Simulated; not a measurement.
Ideal-gas functions of C2H4SSi (`C#CS[SiH3]`) at 400 K and 1 bar, from a frequency run at PBE0-D4/def2-TZVP.

Molar mass 88.21 g/mol, point group Cs (symmetry number 1), electronic degeneracy 1, moments of inertia 55.853, 172.242, 222.127 u Å². Harmonic wavenumbers (cm⁻¹, unscaled): 108, 139, 369, 380, 494, 593, 612, 640, 695, 735, 906, 925, 948, 2167, 2237, 2255, 2256, 3482.

Use S(trans) = R[1.5 ln M + 2.5 ln T − 1.1517]; rotational temperatures θ = 24.2544 K / I; S(rot) = R[ln(√π/σ · √(T³/θAθBθC)) + 1.5]; for each mode x = 1.438777 ν̃/T, S = R[x/(eˣ − 1) − ln(1 − e⁻ˣ)] and H = RT x/(eˣ − 1); 1 cm⁻¹ = 0.0119627 kJ/mol; R = 8.31446 J/(mol·K).

**Question.** By hand: the entropy, in J/(mol·K).

**Answer.** Translation 170.8. Rotation: θ = 0.4343, 0.1408, 0.1092 K, giving 112.8. Vibration, mode by mode: 16.23, 14.16, 6.55, 6.33, 4.55, 3.43, 3.25, 3.00, 2.57, 2.30, 1.41, 1.33, 1.25, 0.03, 0.02, 0.02, 0.02, 0.00, in all 66.5. Electronic 0.0. Sum 350.1 J/(mol·K).

**Question.** By hand: H − E and G − E in kJ/mol, counted from the electronic energy.

**Answer.** Zero-point energy ½ × 19941 × 0.0119627 = 119.3; thermal vibration 15.0; translation, rotation and pV give 4 RT = 13.3. H − E = 147.6 kJ/mol, and G − E = 147.6 − 400 × 350.1/1000 = 7.6 kJ/mol.

Vibration gives 19 % of the entropy, 30.4 J/(mol·K) of it from the modes under 150 cm⁻¹: soft modes count most, and the harmonic formula is weakest for them.

Wall-clock times of runs on this molecule (8 atoms): PBE0-D4/def2-TZVP relaxation, 27 s; PBE0-D4/def2-TZVP vibrational analysis, 2.4 min. They ran on 2 threads of Arm Neoverse V1. The hosts were shared, and the program was a development build.
